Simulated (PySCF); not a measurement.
The aim was a calculation of Na₂, charge +1, doublet, at a GFN2-xTB geometry (such geometries of metal compounds can be far from the true shape) (a state made from the parent by changing its charge; the spin is typed, not shown lowest) with SCAN/cc-pVTZ (PySCF).

Input for PySCF:
```python
from pyscf import gto, scf, dft

mol = gto.Mole()
mol.atom = '''
    Na   -0.000000   -0.000000   -1.650642
    Na    0.000000    0.000000    1.650642
'''
mol.basis = 'cc-pvtz'
mol.charge = 2
mol.spin = 1
mol.verbose = 4
mol.build()

mf = dft.UKS(mol)
mf.xc = 'scan'
mf.kernel()
mf.analyze()
```

The log (banner, timings and long lists left out):

```
Traceback (most recent call last):
  File "input.py", line 12, in <module>
  File "site-packages/pyscf/gto/mole.py", line 2604, in build
  File "site-packages/pyscf/gto/mole.py", line 2392, in nelec
RuntimeError: Electron number 20 and spin 1 are not consistent
Note mol.spin = 2S = Nalpha - Nbeta, not 2S+1
```

**Question.** Find the mistake and give the fix.

**Answer.** The charge was typed as 2. The program stops before any SCF cycle: `RuntimeError: Electron number 20 and spin 1 are not consistent`. Mend: charge=1.
```diff
 mol.basis = 'cc-pvtz'
-mol.charge = 2
+mol.charge = 1
 mol.spin = 1
```
The mended run converges to -324.39086 Eh.
